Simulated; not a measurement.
Reactions of H$_{9}$NSi$_{3}$, SMILES `N[SiH]([SiH3])[SiH3]`.

Computed with an electronic-structure code on PBE0-D4/def2-TZVP structures; ΔE is electronic, products minus reactants. CCSD(T)/CBS adds triple-zeta CCSD(T) − MP2 to the extrapolated MP2 energy (def2 sets, frozen cores). This one scheme is used for every species. For Br outer-core shells are correlated without core-valence functions, which leaves a few kJ/mol of doubt a bond. Scalar relativity is left out up to krypton. One conformer a species, not always the lowest.

(1) Order these by ΔE at CCSD(T)/CBS, lowest first. (An estimate is asked.)
A. `N[SiH]([SiH3])[SiH3]` + `NC[SiH2]S` → `NC[SiH2]S[SiH3]` + `N[SiH2][SiH3]`
B. `N[SiH]([SiH3])[SiH3]` → `[SiH3][SiH3]` + `N[SiH]`
C. `N[SiH]([SiH3])[SiH3]` + HBr → `N[SiH]([SiH3])Br` + SiH₄
D. `N[SiH]([SiH3])[SiH3]` → `N[SiH2][SiH3]` + `[SiH2]`
E. `N[SiH]([SiH3])[SiH3]` + `C=C[Si](N)(O)F` → `C=C[Si](N)(F)O[SiH3]` + `N[SiH2][SiH3]`
F. `N[SiH]([SiH3])[SiH3]` + `[AlH3]` → `[AlH2][SiH]([SiH3])[SiH3]` + NH₃
G. `N[SiH]([SiH3])[SiH3]` + CH₄ → `C[SiH]([SiH3])[SiH3]` + NH₃

Largest T1 diagnostic: 0.015, for `N[SiH]`.

## Answers

(1) C (-1.17 eV), E (-1.04 eV), A (-0.62 eV), F (+0.04 eV), G (+0.43 eV), B (+1.56 eV), D (+2.48 eV).

Wall-clock times of runs on species here: PBE0-D4/def2-TZVP vibrational analysis (12 runs), 0.9 s to 3.8 min each. They ran on 2 to 4 threads of various AMD EPYC and Intel Xeon processors (where recorded). Some shared hosts; development build.
